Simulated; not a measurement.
Relaxation of HfH2Cl2 (start shape: seesaw, trans H/H). Method: PBE/def2-TZVP with def2 ECPs, restricted as run.

Input:
```yaml
crystal:
  periodic: [false, false, false]
  atoms:
    - { symbol: Hf, position_ang: [-0.2929, -0.5074, 0.0] }
    - { symbol: H, position_ang: [-0.2929, -0.5074, 2.1785] }
    - { symbol: H, position_ang: [-0.2929, -0.5074, -2.1785] }
    - { symbol: Cl, position_ang: [2.6364, -0.5074, 0.0] }
    - { symbol: Cl, position_ang: [-1.7576, 2.0295, 0.0] }
basis:
  gaussian: { orbitals: def2-TZVP }
hamiltonian:
  xc: pbe
magnetization:
  spin_polarized: false
relax:
  f_tol: 0.004
  max_steps: 150
  escape_saddle: false
```

Output:

```
[...]
the calculation of the forces begins
reference -26373.46763110 eV, -969.2070588644 hartree; 24, 24 occupied and 102, 102 virtual orbitals, 945 factors
relax step   1: F+E_penalty+E_count = -26373.46758768 eV  Δ(F+E_penalty+E_count) = +0.000e0 eV  max|allowed force component| = 4.231e0 eV/Å  Δτ_max = 0.0000 Å  (357 SCF iters, accepted)
these checks for a lower state are left out or cut short: starts, cluster_reference, orbital_swaps, neighbouring_geometries, increment
integrals: 0.05 GiB planned
945 factors; their error is unknown
mean field: 0.34 GiB planned
mean field evaluation 96: about -26375.4936 eV, gradient 6.9e-5 eV
mean field -26375.49359792 eV, -969.2815117718 hartree, gradient 1.3e-5 eV, S^2 0.000000; 0 other end points of the search recorded, 0 dependent functions left out
the calculation of the forces begins
reference -26375.49364071 eV, -969.2815133443 hartree; 24, 24 occupied and 102, 102 virtual orbitals, 945 factors
relax step   2: F+E_penalty+E_count = -26375.49359792 eV  Δ(F+E_penalty+E_count) = -2.026e0 eV  max|allowed force component| = 3.710e0 eV/Å  Δτ_max = 0.1949 Å  (44 SCF iters, accepted)
these checks for a lower state are left out or cut short: starts, cluster_reference, orbital_swaps, neighbouring_geometries, increment
integrals: 0.05 GiB planned
945 factors; their error is unknown
mean field: 0.35 GiB planned
mean field -26377.37047305 eV, -969.3504856607 hartree, gradient 2.5e-5 eV, S^2 0.000000; 0 other end points of the search recorded, 0 dependent functions left out
the calculation of the forces begins
reference -26377.37051613 eV, -969.3504872439 hartree; 24, 24 occupied and 102, 102 virtual orbitals, 945 factors
relax step   3: F+E_penalty+E_count = -26377.37047305 eV  Δ(F+E_penalty+E_count) = -1.877e0 eV  max|allowed force component| = 1.900e0 eV/Å  Δτ_max = 0.1949 Å  (33 SCF iters, accepted)
these checks for a lower state are left out or cut short: starts, cluster_reference, orbital_swaps, neighbouring_geometries, increment
integrals: 0.05 GiB planned
945 factors; their error is unknown
mean field: 0.36 GiB planned
mean field -26378.27685571 eV, -969.3837946092 hartree, gradient 7.1e-6 eV, S^2 0.000000; 0 other end points of the search recorded, 0 dependent functions left out
the calculation of the forces begins
reference -26378.27689871 eV, -969.3837961893 hartree; 24, 24 occupied and 102, 102 virtual orbitals, 945 factors
relax step   4: F+E_penalty+E_count = -26378.27685571 eV  Δ(F+E_penalty+E_count) = -9.064e-1 eV  max|allowed force component| = 8.370e-1 eV/Å  Δτ_max = 0.1945 Å  (33 SCF iters, accepted)
these checks for a lower state are left out or cut short: starts, cluster_reference, orbital_swaps, neighbouring_geometries, increment
integrals: 0.05 GiB planned
945 factors; their error is unknown
mean field: 0.36 GiB planned
mean field -26378.69486046 eV, -969.3991560005 hartree, gradient 2.6e-5 eV, S^2 0.000000; 0 other end points of the search recorded, 0 dependent functions left out
the calculation of the forces begins
reference -26378.69490320 eV, -969.3991575710 hartree; 24, 24 occupied and 102, 102 virtual orbitals, 945 factors
relax step   5: F+E_penalty+E_count = -26378.69486046 eV  Δ(F+E_penalty+E_count) = -4.180e-1 eV  max|allowed force component| = 5.385e-1 eV/Å  Δτ_max = 0.1949 Å  (33 SCF iters, accepted)
these checks for a lower state are left out or cut short: starts, cluster_reference, orbital_swaps, neighbouring_geometries, increment
integrals: 0.05 GiB planned
945 factors; their error is unknown
mean field: 0.35 GiB planned
mean field evaluation 128: about -26378.8229 eV, gradient 3.6e1 eV
mean field -26378.91246380 eV, -969.4071527754 hartree, gradient 1.7e-5 eV, S^2 0.000000; 0 other end points of the search recorded, 0 dependent functions left out
the calculation of the forces begins
reference -26378.91250670 eV, -969.4071543521 hartree; 24, 24 occupied and 102, 102 virtual orbitals, 945 factors
relax step   6: F+E_penalty+E_count = -26378.91246380 eV  Δ(F+E_penalty+E_count) = -2.176e-1 eV  max|allowed force component| = 2.175e-1 eV/Å  Δτ_max = 0.1955 Å  (32 SCF iters, accepted)
these checks for a lower state are left out or cut short: starts, cluster_reference, orbital_swaps, neighbouring_geometries, increment
integrals: 0.05 GiB planned
945 factors; their error is unknown
mean field: 0.36 GiB planned
mean field -26378.98504911 eV, -969.4098202367 hartree, gradient 1.9e-5 eV, S^2 0.000000; 0 other end points of the search recorded, 0 dependent functions left out
the calculation of the forces begins
reference -26378.98509242 eV, -969.4098218281 hartree; 24, 24 occupied and 102, 102 virtual orbitals, 945 factors
relax step   7: F+E_penalty+E_count = -26378.98504911 eV  Δ(F+E_penalty+E_count) = -7.259e-2 eV  max|allowed force component| = 2.528e-1 eV/Å  Δτ_max = 0.1517 Å  (32 SCF iters, accepted)
these checks for a lower state are left out or cut short: starts, cluster_reference, orbital_swaps, neighbouring_geometries, increment
integrals: 0.05 GiB planned
945 factors; their error is unknown
mean field: 0.36 GiB planned
mean field -26378.99871342 eV, -969.4103223905 hartree, gradient 2.2e-5 eV, S^2 0.000000; 0 other end points of the search recorded, 0 dependent functions left out
the calculation of the forces begins
reference -26378.99875661 eV, -969.4103239780 hartree; 24, 24 occupied and 102, 102 virtual orbitals, 945 factors
relax step   8: F+E_penalty+E_count = -26378.99871342 eV  Δ(F+E_penalty+E_count) = -1.366e-2 eV  max|allowed force component| = 3.993e-2 eV/Å  Δτ_max = 0.0754 Å  (33 SCF iters, accepted)
these checks for a lower state are left out or cut short: starts, cluster_reference, orbital_swaps, neighbouring_geometries, increment
integrals: 0.05 GiB planned
945 factors; their error is unknown
mean field: 0.36 GiB planned
mean field evaluation 160: about -26379.0005 eV, gradient 1.9e-5 eV
mean field -26379.00047915 eV, -969.4103872801 hartree, gradient 1.9e-5 eV, S^2 0.000000; 0 other end points of the search recorded, 0 dependent functions left out
the calculation of the forces begins
reference -26379.00052232 eV, -969.4103888664 hartree; 24, 24 occupied and 102, 102 virtual orbitals, 945 factors
relax step   9: F+E_penalty+E_count = -26379.00047915 eV  Δ(F+E_penalty+E_count) = -1.766e-3 eV  max|allowed force component| = 2.841e-2 eV/Å  Δτ_max = 0.0180 Å  (30 SCF iters, accepted)
these checks for a lower state are left out or cut short: starts, cluster_reference, orbital_swaps, neighbouring_geometries, increment
integrals: 0.05 GiB planned
945 factors; their error is unknown
mean field: 0.36 GiB planned
mean field -26379.00056802 eV, -969.4103905460 hartree, gradient 2.1e-5 eV, S^2 0.000000; 0 other end points of the search recorded, 0 dependent functions left out
the calculation of the forces begins
reference -26379.00061121 eV, -969.4103921332 hartree; 24, 24 occupied and 102, 102 virtual orbitals, 945 factors
relax step  10: F+E_penalty+E_count = -26379.00056802 eV  Δ(F+E_penalty+E_count) = -8.887e-5 eV  max|allowed force component| = 1.234e-2 eV/Å  Δτ_max = 0.0042 Å  (28 SCF iters, accepted)
these checks for a lower state are left out or cut short: starts, cluster_reference, orbital_swaps, neighbouring_geometries, increment
integrals: 0.05 GiB planned
945 factors; their error is unknown
mean field: 0.36 GiB planned
mean field -26379.00057560 eV, -969.4103908244 hartree, gradient 2.0e-5 eV, S^2 0.000000; 0 other end points of the search recorded, 0 dependent functions left out
the calculation of the forces begins
reference -26379.00061878 eV, -969.4103924113 hartree; 24, 24 occupied and 102, 102 virtual orbitals, 945 factors
relax step  11: F+E_penalty+E_count = -26379.00057560 eV  Δ(F+E_penalty+E_count) = -7.575e-6 eV  max|allowed force component| = 9.490e-4 eV/Å  Δτ_max = 0.0008 Å  (29 SCF iters, accepted)
integrals: 0.05 GiB planned
945 factors; their error is unknown
mean field: 0.36 GiB planned
mean field evaluation 192: about -26379.0006 eV, gradient 5.9e-4 eV
mean field -26379.00057560 eV, -969.4103908244 hartree, gradient 2.0e-5 eV, S^2 0.000000; 1 other end points of the search recorded, 0 dependent functions left out
the calculation of the forces begins
reference -26379.00061878 eV, -969.4103924113 hartree; 24, 24 occupied and 102, 102 virtual orbitals, 945 factors
Total energy: -26379.00061878 eV, -969.4103924113 hartree
Atom 0 at    -0.027619    -0.047892    -0.000000 Å, force     0.000348     0.000601     0.000000 eV/Å
Atom 1 at    -0.570619    -0.988401     1.492222 Å, force     0.000085     0.000147    -0.000521 eV/Å
Atom 2 at    -0.570619    -0.988401    -1.492222 Å, force     0.000085     0.000147     0.000521 eV/Å
Atom 3 at     2.300424     0.021600     0.000000 Å, force    -0.000949    -0.000049    -0.000000 eV/Å
Atom 4 at    -1.131467     2.002994     0.000000 Å, force     0.000432    -0.000846    -0.000000 eV/Å
Dipole moment:    -0.002996    -0.005189     0.000000 e Å
```

Vibrations at the relaxed geometry, end of the output:

```
integrals: 0.05 GiB planned
945 factors; their error is unknown
mean field: 0.36 GiB planned
mean field -26379.00057414 eV, -969.4103907709 hartree, gradient 1.5e-6 eV, S^2 0.000000; 0 other end points of the search recorded, 0 dependent functions left out
the calculation of the forces begins
reference -26379.00061732 eV, -969.4103923578 hartree; 24, 24 occupied and 102, 102 virtual orbitals, 945 factors
Total energy: -26379.00061878 eV, -969.4103924113 hartree
Atom 0 at    -0.027619    -0.047892     0.000000 Å, force     0.000348     0.000602     0.000000 eV/Å
Atom 1 at    -0.570619    -0.988401     1.492222 Å, force     0.000085     0.000147    -0.000521 eV/Å
Atom 2 at    -0.570619    -0.988401    -1.492222 Å, force     0.000085     0.000147     0.000521 eV/Å
Atom 3 at     2.300424     0.021600     0.000000 Å, force    -0.000949    -0.000049    -0.000000 eV/Å
Atom 4 at    -1.131467     2.002994     0.000000 Å, force     0.000432    -0.000846    -0.000000 eV/Å
Dipole moment:    -0.002996    -0.005189    -0.000000 e Å
Vibrations: 85.08 243.27 355.75 371.46 486.15 526.37 622.62 1699.47 1723.83 cm⁻¹, zero-point energy 0.379020 eV
```

Outcome: the intended bonds are there, in a shape that is tetrahedral; minimum. Spin–orbit coupling is left out, which matters for heavy atoms. Bonds are judged by distance (1.2 times the sum of covalent radii, 1.32 for bridging hydrogen, 1.5 where pieces are held stiffly; atoms across a flat four-ring of two O, N, S or halogen bridges, and doubly bridged s-block atoms, are not joined).
